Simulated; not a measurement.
Db0.7+, configuration [Rn] 5f14 6d3 7s(up 1, down 0.3) (fractional occupations, a model configuration).

All-electron calculation, scalar-relativistic Kohn-Sham, PBE, spin-polarised, spherical densities, point nucleus; open shells are filled with parallel spins first (spin-orbit coupling, left out, can overturn this in heavy ions). Program: a radial shooting solver on a logarithmic mesh with Libxc functionals.

Energy parts (eV):
total: -1075379.60
kinetic: 1366796.87
electron-nucleus: -2815865.85
Hartree: 390131.35
exchange-correlation: -16441.97

Orbitals (lengths in bohr, moments of r in powers of bohr; <r^-3> diverges for s and p1/2):
orbital,occ.,eigenvalue (eV),<r^-3>,<1/r>,<r^2>
1s up,1,-162381.7,-,162.0,0.0001741
1s down,1,-162381.7,-,162.0,0.0001741
2s up,1,-32051.79,-,38.15,0.002557
2s down,1,-32051.74,-,38.15,0.002557
2p up,3,-25003.55,85550,28.72,0.002515
2p down,3,-25003.50,85550,28.72,0.002515
3s up,1,-8425.105,-,13.77,0.01651
3s down,1,-8425.092,-,13.77,0.01651
3p up,3,-6527.519,21900,11.20,0.01901
3p down,3,-6527.507,21900,11.20,0.01901
3d up,5,-5237.161,2102,10.19,0.01607
3d down,5,-5237.130,2102,10.19,0.01607
4s up,1,-2313.880,-,6.024,0.07432
4s down,1,-2313.839,-,6.024,0.07432
4p up,3,-1699.258,6164,5.038,0.09125
4p down,3,-1699.220,6164,5.038,0.09125
4d up,5,-1207.434,552.5,4.531,0.09843
4d down,5,-1207.388,552.5,4.531,0.09843
4f up,7,-726.5006,128.8,4.186,0.09106
4f down,7,-726.4595,128.8,4.186,0.09106
5s up,1,-558.4034,-,2.815,0.2957
5s down,1,-558.3089,-,2.815,0.2957
5p up,3,-358.6689,1660,2.345,0.3900
5p down,3,-358.5920,1660,2.345,0.3900
5d up,5,-185.9122,127.2,1.982,0.5166
5d down,5,-185.8356,127.2,1.982,0.5162
5f up,7,-28.3156,17.91,1.460,0.9769
5f down,7,-27.9995,18.10,1.469,0.9570
6s up,1,-89.3744,-,1.210,1.375
6s down,1,-88.8042,-,1.216,1.362
6p up,3,-42.2054,261.7,0.9131,2.273
6p down,3,-40.9463,269.6,0.9239,2.226
6d up,3,-8.3182,7.862,0.5381,6.688
6d down,0,-6.2883,7.948,0.5344,7.117
7s up,1,-11.5549,-,0.4260,9.742
7s down,0.3,-9.5429,-,0.4133,10.42

The highest occupied level is 6d up at -8.318 eV. Spin moment in Bohr magnetons: 3.7. The density falls to 0.001 e/bohr^3 at r = 4.55 bohr. Summed over all electrons, <r^2> = 74.08 bohr^2, which gives a Langevin (diamagnetic) susceptibility term of -58.7 x 10^-6 cm^3/mol.

Time and hardware: the calculation behind this took 0.38 s on one thread (processor not recorded).
